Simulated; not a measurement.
All-electron atom: Sm28+ in [Ar] 3d10 4s2 4p4.

All-electron calculation, scalar-relativistic Kohn-Sham, r2SCAN, spin-polarised, spherical densities, finite nucleus; open shells are filled with parallel spins first (spin-orbit coupling, left out, can overturn this in heavy ions); meta-GGA in the generalised Kohn-Sham scheme; Fermi nuclear charge, rms radius 5.0819 fm. Program: a radial shooting solver on a logarithmic mesh with Libxc functionals.

Energy parts (hartree):
| part | energy |
|---|---|
| total | -10036.8005 |
| kinetic | 10755.0090 |
| electron-nucleus | -23158.2459 |
| Hartree | 2566.6420 |
| exchange-correlation | -200.2056 |

Orbitals (lengths in bohr, moments of r in powers of bohr; <r^-3> diverges for s and p1/2):
orbital  occ.  eigenvalue (hartree)      <r^2>  <r^-3>  <1/r>
1s up       1             -1753.859  0.0007051       -  68.80
1s down     1             -1753.782  0.0007051       -  68.81
2s up       1             -317.1100    0.01108       -  15.97
2s down     1             -317.0932    0.01108       -  15.96
2p up       3             -286.7103   0.008893   10190  14.97
2p down     3             -286.6582   0.008894   10190  14.96
3s up       1             -96.02736    0.07236       -  5.917
3s down     1             -95.98355    0.07231       -  5.914
3p up       3             -86.44836    0.07205    2172  5.580
3p down     3             -86.38886    0.07199    2171  5.579
3d up       5             -73.70373    0.06010   295.9  5.295
3d down     5             -73.64049    0.06003   296.0  5.296
4s up       1             -42.40812     0.3071       -  2.755
4s down     1             -42.07351     0.3078       -  2.752
4p up       3             -38.86061     0.3252   635.6  2.610
4p down     1             -38.53350     0.3260   634.7  2.608
4d up       0             -34.00588     0.3343   83.59  2.445
4d down     0             -33.69985     0.3346   83.90  2.447
5s up       0             -23.29838     0.9146       -  1.601
5s down     0             -23.10141     0.9273       -  1.591

The highest occupied level is 4p down at -1048.5 eV. The electron density at the nucleus is 5.573e+05 e/bohr^3 (large components only). Summed over all electrons, <r^2> = 3.171 bohr^2, which gives a Langevin (diamagnetic) susceptibility term of -2.51 x 10^-6 cm^3/mol. Spin moment in Bohr magnetons: 2.

Run on one thread of a shared host, so times are rough (Arm Neoverse N1): 0.19 s of CPU time, 0.19 s wall, 10 iterations on 2189 mesh points.
